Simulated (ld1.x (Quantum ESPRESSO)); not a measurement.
Pseudopotential generation for vanadium (V): ultrasoft, PBE, fully relativistic.

| Property | Result |
| --- | --- |
| Element | vanadium (V) |
| Generator | ld1.x (Quantum ESPRESSO) 7.5 |
| Type | ultrasoft |
| Functional | PBE |
| Relativity | fully relativistic |
| Frozen core | [Ne] 3s2 |
| Valence charge | 11 |
| Reference configuration | 3p6 3d3 4s1.75 4p0.25 |
| Partial waves | 4s (bound): rcut 1.85, rcutus 2.05 bohr; 4s channel at 1.85 Ry: rcut 1.85, rcutus 2.05 bohr; 3p (bound): rcut 1.40, rcutus 1.50 bohr; 4p (bound): rcut 1.40, rcutus 1.50 bohr; 3d (bound): rcut 1.85, rcutus 2.35 bohr; 3d channel at 0.3 Ry: rcut 1.85, rcutus 2.35 bohr |
| Local potential | all-electron potential smoothed inside 1.35 bohr (lloc = -1) |
| Core correction | Bessel-smoothed model core, default radius (core density twice the valence density) |
| Augmentation charge | PSQ, inside the norm-conserving radii |

Open shells are filled in proportion to 2j + 1 (rel_dist='average').

All-electron outer shells of the reference configuration (PBE, scalar-relativistic, ld1.x):

| shell | level (eV) | outermost node (bohr) | outermost maximum (bohr) |
| --- | --- | --- | --- |
| 2p | -503.52 | – | 0.21 |
| 3s | -70.61 | 0.38 | 0.82 |
| 3p | -44.41 | 0.35 | 0.84 |
| 3d | -5.52 | – | 0.90 |
| 4s | -4.93 | 1.17 | 2.76 |
| 4p | -1.63 | 1.30 | 3.63 |

Task: Does the generator finish with these settings?

Result: No. ld1.x (Quantum ESPRESSO) 7.5 stopped with "run_pseudo: Errors in PS-KS equation": the pseudo-atom solver did not find the valence states with the expected number of nodes, which is the usual sign of a ghost state. Before that it printed "Warning: n=1, l=0 expected 0 nodes, found 1".

Timing: the run behind this lasted 1.7 s of wall time on one thread (processor not recorded).
